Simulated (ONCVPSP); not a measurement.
**LDA (Perdew-Zunger) ONCV dataset for Th (Z = 90), scalar-relativistic all-electron reference.**

Input for ONCVPSP 4.0.1:

```
# ATOM AND REFERENCE CONFIGURATION
# atsym  z   nc   nv     iexc    psfile
  Th 90.00   13    5        3      upf
#
#   n    l    f
    1    0    2.00
    2    0    2.00
    2    1    6.00
    3    0    2.00
    3    1    6.00
    3    2   10.00
    4    0    2.00
    4    1    6.00
    4    2   10.00
    4    3   14.00
    5    0    2.00
    5    1    6.00
    5    2   10.00
    6    0    2.00
    6    1    6.00
    6    2    2.00
    7    0    1.75
    7    1    0.25
#
# PSEUDOPOTENTIAL AND OPTIMIZATION
# lmax
    3
#
#   l,   rc,      ep,       ncon, nbas, qcut
    0    2.75    0.00    3    6    4.90
    1    2.40    0.00    4    7    4.60
    2    3.30    0.00    3    7    4.20
    3    3.25    0.15    3    7    3.00
#
# LOCAL POTENTIAL
# lloc, lpopt,  rc(5),   dvloc0
    4    5    1.85    0.00
#
# VANDERBILT-KLEINMAN-BYLANDER PROJECTORs
# l, nproj, debl
    0    2    2.70
    1    2    3.60
    2    2    1.70
    3    2    3.50
#
# MODEL CORE CHARGE
# icmod, fcfact, rcfact
    2    0.30    1.05
#
# LOG DERIVATIVE ANALYSIS
# epsh1, epsh2, depsh
   -3.00    5.00    0.02
#
# OUTPUT GRID
# rlmax, drl
    6.00    0.01
#
# TEST CONFIGURATIONS
# ncnf
    4
# nvcnf
#   n    l    f
    5
    6    0    2.00
    6    1    6.00
    6    2    2.00
    7    0    2.00
    7    1    0.00
#
    5
    6    0    2.00
    6    1    6.00
    6    2    2.00
    7    0    1.00
    7    1    0.00
#
    5
    6    0    2.00
    6    1    6.00
    6    2    2.00
    7    0    0.00
    7    1    0.00
#
    5
    6    0    2.00
    6    1    5.00
    6    2    2.00
    7    0    2.00
    7    1    0.00
#
```

Command:

```bash
oncvpsp.x < Th.dat > Th.out
```

Output (shortened: citation, most of the input echo, consistency checks and plot data are left out):

```
ONCVPSP  (Optimized Norm-Conservinng Vanderbilt PSeudopotential)
scalar-relativistic version 4.0.1

#   n    l    f        energy (Ha)
    1    0    2.00    -4.0417561E+03
    2    0    2.00    -7.4953319E+02
    2    1    6.00    -6.2718138E+02
    3    0    2.00    -1.8785456E+02
    3    1    6.00    -1.5371561E+02
    3    2   10.00    -1.2313185E+02
    4    0    2.00    -4.7209561E+01
    4    1    6.00    -3.6051209E+01
    4    2   10.00    -2.4502939E+01
    4    3   14.00    -1.2129921E+01
    5    0    2.00    -1.0425878E+01
    5    1    6.00    -7.0149806E+00
    5    2   10.00    -3.3555434E+00
    6    0    2.00    -1.7090049E+00
    6    1    6.00    -8.7502676E-01
    6    2    2.00    -1.2798056E-01
    7    0    1.75    -1.7607083E-01
    7    1    0.25    -5.5687566E-02

Reference configufation results
  iterations    24
  all-electron total energy (Ha)   -2.64342388D+04

Begin loop to  construct optimized pseudo wave functions
and semi-local pseudopoentials for all angular momenta

Calculating optimized projector #   1

 for l=   0

    Fraction of norm inside rc  0.982639
    Optimizing pswf for qcut=   4.90 a_B^-1,  ecut=  12.02 Ha
    Residual kinetic energy error=  7.32D-07 Ha

    Energy error per electron        Cutoff
         Ha          eV             Ha
         0.01000     0.27211        5.07
         0.00100     0.02721        7.49
         0.00010     0.00272        9.13
         0.00001     0.00027       10.58

Calculating optimized projector #   2

 for l=   0

    Fraction of norm inside rc  0.147504
    Optimizing pswf for qcut=   4.90 a_B^-1,  ecut=  12.02 Ha
    Residual kinetic energy error=  5.71D-07 Ha

    Energy error per electron        Cutoff
         Ha          eV             Ha
         0.01000     0.27211        3.49
         0.00100     0.02721        7.13
         0.00010     0.00272        9.01
         0.00001     0.00027       10.51

Calculating optimized projector #   1

 for l=   1

    Fraction of norm inside rc  0.819931
    Optimizing pswf for qcut=   4.60 a_B^-1,  ecut=  10.59 Ha
    Residual kinetic energy error=  1.18D-04 Ha

    Energy error per electron        Cutoff
         Ha          eV             Ha
         0.01000     0.27211        4.10
         0.00100     0.02721        8.46
         0.00010     0.00272       11.82
         0.00001     0.00027       25.01

Calculating optimized projector #   2

 for l=   1

    Fraction of norm inside rc  0.035242
    Optimizing pswf for qcut=   4.60 a_B^-1,  ecut=  10.59 Ha
    Residual kinetic energy error=  3.14D-05 Ha

    Energy error per electron        Cutoff
         Ha          eV             Ha
         0.01000     0.27211        2.36
         0.00100     0.02721        6.17
         0.00010     0.00272        9.37
         0.00001     0.00027       14.35

   Wellstate for l =  2  n =  9
     eigenvalue =   1.5720
     asymptotic potential =   2.0720
     half-point radius =  6.7347

Calculating optimized projector #   1

 for l=   2

    Fraction of norm inside rc  0.633104
    Optimizing pswf for qcut=   4.20 a_B^-1,  ecut=   8.82 Ha
    Residual kinetic energy error=  1.38D-08 Ha

    Energy error per electron        Cutoff
         Ha          eV             Ha
         0.01000     0.27211        3.22
         0.00100     0.02721        4.57
         0.00010     0.00272        5.64
         0.00001     0.00027        6.54

Calculating optimized projector #   2

 for l=   2

    Fraction of norm inside rc  0.187316
    Optimizing pswf for qcut=   4.20 a_B^-1,  ecut=   8.82 Ha
    Residual kinetic energy error=  1.58D-06 Ha

    Energy error per electron        Cutoff
         Ha          eV             Ha
         0.01000     0.27211        4.23
         0.00100     0.02721        5.53
         0.00010     0.00272        6.55
         0.00001     0.00027        7.37

WARNING wellstate: localized bound state found for n= 5 l= 3
WARNING this state with energy -0.15882719
WARNING will be used for the first projector

   Wellstate for l =  3  n =  9
     eigenvalue =   3.3412
     asymptotic potential =   3.8412
     half-point radius =  5.3223

Calculating optimized projector #   1

 for l=   3

    Fraction of norm inside rc  0.959244
    Optimizing pswf for qcut=   3.00 a_B^-1,  ecut=   4.50 Ha
    Residual kinetic energy error=  1.29D-01 Ha

    Energy error per electron        Cutoff
         Ha          eV             Ha
         0.01000     0.27211       19.37
         0.00100     0.02721       34.31
         0.00010     0.00272       74.45

Calculating optimized projector #   2

 for l=   3

    Fraction of norm inside rc  0.235439
    Optimizing pswf for qcut=   3.00 a_B^-1,  ecut=   4.50 Ha
    Residual kinetic energy error=  2.46D-01 Ha

    Energy error per electron        Cutoff
         Ha          eV             Ha
         0.01000     0.27211       23.00
         0.00100     0.02721       36.41
         0.00010     0.00272       76.05

Construct Vanderbilt / Kleinmman-Bylander projectors

B matrix Hermiticity error, ll=   0
   1   2    1.4735E-04

  Orthonormal projector coefficients  5.6191E+00  8.6916E-01

B matrix Hermiticity error, ll=   1
   1   2    4.3970E-05

  Orthonormal projector coefficients  4.9569E+00  8.3459E-01

B matrix Hermiticity error, ll=   2
   1   2    7.5796E-05

  Orthonormal projector coefficients  2.9382E+00  3.4371E-01

B matrix Hermiticity error, ll=   3
   1   2   -3.3678E-04

  Orthonormal projector coefficients  3.2352E+00 -2.5557E+00

Model core correction analysis
  based on d2Exc/dn_idn_j

d2excae - all-electron derivatives

   -2.133045D-02   -1.767090D-02   -6.104863D-03   -2.007430D-03
   -9.246296D-04
   -1.767106D-02   -1.876610D-02   -1.021671D-02   -3.835485D-03
   -1.245524D-03
   -6.104384D-03   -1.021616D-02   -1.476030D-02   -1.336225D-02
   -7.713783D-03
   -2.007375D-03   -3.835193D-03   -1.336027D-02   -1.849306D-02
   -1.463613D-02
   -9.245586D-04   -1.245395D-03   -7.703493D-03   -1.461478D-02
   -2.517035D-02

d2excps - pseudofunction derivatives with no core correction

   -3.854294D-02   -2.469234D-02   -7.753353D-03   -3.931060D-03
   -1.495583D-03
   -2.469368D-02   -2.345224D-02   -1.161491D-02   -4.491216D-03
   -1.569909D-03
   -7.753621D-03   -1.161496D-02   -1.509127D-02   -1.347250D-02
   -7.800751D-03
   -3.931752D-03   -4.490998D-03   -1.347052D-02   -1.871999D-02
   -1.469033D-02
   -1.495769D-03   -1.569905D-03   -7.790461D-03   -1.466897D-02
   -2.519447D-02

rms 2nd derivative error    4.173871E-03

amplitude prefactor, scale prefactor
   12.5953    1.1333

d2excps - pseudofunction derivatives with core correction

   -2.044408D-02   -1.721978D-02   -6.525888D-03   -2.075855D-03
   -9.225398D-04
   -1.721965D-02   -1.922912D-02   -1.076472D-02   -3.860939D-03
   -1.274198D-03
   -6.525591D-03   -1.076439D-02   -1.488620D-02   -1.338677D-02
   -7.746828D-03
   -2.075810D-03   -3.860668D-03   -1.338479D-02   -1.851038D-02
   -1.463799D-02
   -9.225061D-04   -1.274115D-03   -7.736538D-03   -1.461663D-02
   -2.517250D-02

rms 2nd derivative error    3.094979E-04

Pseudoatom total energy  -36.419485

Diagnostic tests using Vanderbilt-Kleinman-Bylander pseudopotentials
  1 or more projectors used as specified by nproj input data

   l    rcore       rmatch      e in        delta e   norm test  slope test

   0   2.7510674   2.8345958  -1.7090049  -0.0000001   1.0001269   1.0001158
   0   2.7510674   2.8345958  -0.1760708   0.0000029   1.0000334   0.9999966

   1   2.4118242   2.4850525  -0.8750268  -0.0000015   1.0000888   1.0000957
   1   2.4118242   2.4850525  -0.0556876   0.0000010   1.0000323   1.0000304

   2   3.3116058   3.4121533  -0.1279806  -0.0000002   1.0000240   1.0000262
   2   3.3116058   3.4121533   1.5720194   0.0000298   1.0001151   1.0001151

   3   3.2527051   3.3514643  -0.1588272  -0.0002974   0.9974559   0.9968366
run_diag: lschvkbbe ERROR   2   6   3  60  3.34117282E+00  3.35123804E+00
   3   3.2527051   3.3514643   3.3411728   0.0100652   0.0340344   0.0331915

 Testing for bound ghosts
   n   l    E NL Schr. Eq   E Basis Diag.   E Cutoff

   1   0       -1.709005       -1.708996     17.17
   2   0       -0.176068       -0.170952     17.17

   2   1       -0.875028       -0.875023     38.39
   3   1       -0.055687        0.005010     38.39

   3   2       -0.127981       -0.127626     23.53

       3                       -0.156947     28.13  WARNING - GHOST(-)

 Testing for highly-localized positive-energy ghosts
       l    <radius>/rc     E Basis Diag.   E Cutoff

       0        0.412667        1.196411     17.17  WARNING - GHOST(+)

       1        0.950780        4.207934     38.39  WARNING - GHOST(+)

       3        0.586756        3.244711     28.13  WARNING - GHOST(+)

Test configuration 0

   n   l     f        eae           eps        diff
   1   0  2.0000-4041.75607028
   2   0  2.0000 -749.53318669
   2   1  6.0000 -627.18138176
   3   0  2.0000 -187.85456432
   3   1  6.0000 -153.71560927
   3   2 10.0000 -123.13184605
   4   0  2.0000  -47.20956063
   4   1  6.0000  -36.05120933
   4   2 10.0000  -24.50293919
   4   3 14.0000  -12.12992097
   5   0  2.0000  -10.42587760
   5   1  6.0000   -7.01498059
   5   2 10.0000   -3.35554340
   6   0  2.0000   -1.70900485   -1.70900492   -7.34D-08
   6   1  6.0000   -0.87502676   -0.87502827   -1.50D-06
   6   2  2.0000   -0.12798056   -0.12798080   -2.39D-07
   7   0  1.7500   -0.17607083   -0.17606790    2.94D-06
   7   1  0.2500   -0.05568757   -0.05568660    9.63D-07

    Total energies and differences
      AE_ref= -2.64342388D+04  AE_tst= -2.64342388D+04  dif=  0.00D+00
      PS_ref= -3.64194852D+01  PS_tst= -3.64194852D+01  dif=  7.11D-14
      PSP excitation error= -7.11D-14

Test configuration 1

   n   l     f        eae           eps        diff
   1   0  2.0000-4041.74326541
   2   0  2.0000 -749.52045909
   2   1  6.0000 -627.16866139
   3   0  2.0000 -187.84180133
   3   1  6.0000 -153.70284732
   3   2 10.0000 -123.11909122
   4   0  2.0000  -47.19678589
   4   1  6.0000  -36.03843624
   4   2 10.0000  -24.49016895
   4   3 14.0000  -12.11714959
   5   0  2.0000  -10.41314121
   5   1  6.0000   -7.00226181
   5   2 10.0000   -3.34286315
   6   0  2.0000   -1.69645960   -1.69621576    2.44D-04
   6   1  6.0000   -0.86272312   -0.86270672    1.64D-05
   6   2  2.0000   -0.11801677   -0.11804674   -3.00D-05
   7   0  2.0000   -0.16806063   -0.16803662    2.40D-05

    Total energies and differences
      AE_ref= -2.64342388D+04  AE_tst= -2.64342687D+04  dif= -2.99D-02
      PS_ref= -3.64194852D+01  PS_tst= -3.64493825D+01  dif= -2.99D-02
      PSP excitation error=  9.85D-07

Test configuration 2

   n   l     f        eae           eps        diff
   1   0  2.0000-4041.96882956
   2   0  2.0000 -749.74523183
   2   1  6.0000 -627.39343526
   3   0  2.0000 -188.06665430
   3   1  6.0000 -153.92769957
   3   2 10.0000 -123.34388647
   4   0  2.0000  -47.42165256
   4   1  6.0000  -36.26329098
   4   2 10.0000  -24.71499954
   4   3 14.0000  -12.34198236
   5   0  2.0000  -10.63771004
   5   1  6.0000   -7.22672069
   5   2 10.0000   -3.56706163
   6   0  2.0000   -1.91963661   -1.92069282   -1.06D-03
   6   1  6.0000   -1.08479465   -1.08494206   -1.47D-04
   6   2  2.0000   -0.32466498   -0.32454915    1.16D-04
   7   0  1.0000   -0.35709395   -0.35721210   -1.18D-04

    Total energies and differences
      AE_ref= -2.64342388D+04  AE_tst= -2.64340079D+04  dif=  2.31D-01
      PS_ref= -3.64194852D+01  PS_tst= -3.61885500D+01  dif=  2.31D-01
      PSP excitation error= -1.16D-04

Test configuration 3

   n   l     f        eae           eps        diff
   1   0  2.0000-4042.22837874
   2   0  2.0000 -750.00374065
   2   1  6.0000 -627.65194088
   3   0  2.0000 -188.32518829
   3   1  6.0000 -154.18622889
   3   2 10.0000 -123.60235583
   4   0  2.0000  -47.68010040
   4   1  6.0000  -36.52170716
   4   2 10.0000  -24.97337468
   4   3 14.0000  -12.60035511
   5   0  2.0000  -10.89546724
   5   1  6.0000   -7.48423651
   5   2 10.0000   -3.82406166
   6   0  2.0000   -2.17420509   -2.17731314   -3.11D-03
   6   1  6.0000   -1.33657069   -1.33707775   -5.07D-04
   6   2  2.0000   -0.55523651   -0.55498203    2.54D-04

    Total energies and differences
      AE_ref= -2.64342388D+04  AE_tst= -2.64335493D+04  dif=  6.89D-01
      PS_ref= -3.64194852D+01  PS_tst= -3.57294922D+01  dif=  6.90D-01
      PSP excitation error= -5.25D-04

Test configuration 4

   n   l     f        eae           eps        diff
   1   0  2.0000-4042.13382871
   2   0  2.0000 -749.90642497
   2   1  6.0000 -627.55495223
   3   0  2.0000 -188.22622050
   3   1  6.0000 -154.08727681
   3   2 10.0000 -123.50339360
   4   0  2.0000  -47.57988993
   4   1  6.0000  -36.42135173
   4   2 10.0000  -24.87288039
   4   3 14.0000  -12.49977223
   5   0  2.0000  -10.79201580
   5   1  6.0000   -7.37977525
   5   2 10.0000   -3.71709770
   6   0  2.0000   -2.04532827   -2.04864584   -3.32D-03
   6   1  5.0000   -1.19133117   -1.19208577   -7.55D-04
   6   2  2.0000   -0.38796034   -0.38766133    2.99D-04
   7   0  2.0000   -0.39530048   -0.39540902   -1.09D-04

    Total energies and differences
      AE_ref= -2.64342388D+04  AE_tst= -2.64332469D+04  dif=  9.92D-01
      PS_ref= -3.64194852D+01  PS_tst= -3.54263572D+01  dif=  9.93D-01
      PSP excitation error= -1.27D-03
```

The run took about 6.2 s on one core of a shared server CPU.
